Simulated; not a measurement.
trans-[CoF2(acac)2]- (C10H14CoF2O4⁻), relaxed as a singlet with RKS r2SCAN-D4/def2-SVP, starting from the GFN2-xTB geometry. Force threshold 0.03 eV/Å.

The restricted singlet is unstable towards broken spin symmetry in Hartree–Fock (as tested in another run); at r2SCAN-D4/def2-SVP this wasn't settled.

Start:

```tsv
atom	x (Å)	y (Å)	z (Å)
C1	-1.6891	1.1930	-1.9126
C2	-2.2839	1.1487	-3.3133
C3	-2.0490	2.2495	-1.0728
C4	-1.5398	2.3517	0.2239
C5	-1.9782	3.5326	1.0793
C6	1.6891	-1.1949	1.9155
C7	2.2889	-1.1555	3.3140
C8	2.0485	-2.2488	1.0720
C9	1.5369	-2.3492	-0.2238
C10	1.9754	-3.5270	-1.0834
Co11	-0.0016	0.0010	0.0030
F12	1.3828	0.9643	-0.6159
F13	-1.3862	-0.9621	0.6223
O14	-0.9062	0.2552	-1.6224
O15	-0.7393	1.5512	0.7668
O16	0.9050	-0.2568	1.6299
O17	0.7342	-1.5488	-0.7630
H18	-2.9600	1.9814	-3.4860
H19	-1.4759	1.1762	-4.0415
H20	-2.8185	0.2098	-3.4416
H21	-2.7341	3.0024	-1.4333
H22	-2.6594	4.1843	0.5395
H23	-1.0986	4.0953	1.3852
H24	-2.4650	3.1578	1.9773
H25	2.9436	-2.0044	3.4902
H26	2.8492	-0.2304	3.4334
H27	1.4836	-1.1560	4.0456
H28	2.7354	-3.0018	1.4288
H29	2.6704	-4.1715	-0.5525
H30	2.4452	-3.1489	-1.9889
H31	1.0965	-4.0981	-1.3755
```

```
         step  energy (eV)  largest force component (eV/Å)  SCF passes
            1  -61817.4881                           0.676          38
            2  -61817.5868                           0.268          24
            3  -61817.6045                           0.051          24
            4  -61817.6049                           0.044          25
            5  -61817.6050                           0.013          25
            6  -61817.6051                           0.013          25
            7  -61817.6052                           0.004          18
            8  -61817.6052                           0.006          18
            9  -61817.6053                           0.023          27
           10  -61817.6065                           0.148          29
           11  -61817.6084                           0.138          26
12 (rejected)  -61817.6057                           0.312          31
           13  -61817.6201                           0.097          28
           14  -61817.6279                           0.079          28
15 (rejected)  -61817.6179                           0.445          29
           16  -61817.6315                           0.017          26
```

Force components are those of the run's own axes.

End:

```xyz
31

C    -1.615    1.192   -1.937
C    -2.243    1.115   -3.312
C    -2.059    2.174   -1.031
C    -1.467    2.359    0.233
C    -1.942    3.493    1.115
C     1.619   -1.187    1.933
C     2.254   -1.102    3.305
C     2.062   -2.171    1.029
C     1.463   -2.364   -0.230
C     1.934   -3.505   -1.108
Co   -0.003   -0.003    0.000
F     1.639    0.634   -0.460
F    -1.645   -0.639    0.459
O    -0.706    0.344   -1.728
O    -0.534    1.668    0.725
O     0.702   -0.347    1.728
O     0.528   -1.675   -0.723
H    -2.959    1.928   -3.502
H    -1.448    1.136   -4.075
H    -2.757    0.145   -3.413
H    -2.859    2.851   -1.341
H    -2.702    4.123    0.631
H    -1.080    4.113    1.406
H    -2.358    3.068    2.044
H     3.000   -1.890    3.481
H     2.733   -0.114    3.411
H     1.467   -1.159    4.074
H     2.867   -2.844    1.337
H     2.685   -4.139   -0.617
H     2.358   -3.086   -2.035
H     1.067   -4.118   -1.401
```

By distances, no bond broke or formed. The bond that changes most is Co11–F12, from 1.80 to 1.82 Å (atoms count from 1).

The force fell under the threshold at step 5, but the optimiser went on and released 0.026 eV more. No frequencies were taken in this run, so the end may be a saddle point.

Run time 71 s (2 threads of AMD EPYC 7R13 on a shared host and a share (18 GiB) of an NVIDIA H100 80GB HBM3), peak host memory 1 GiB.
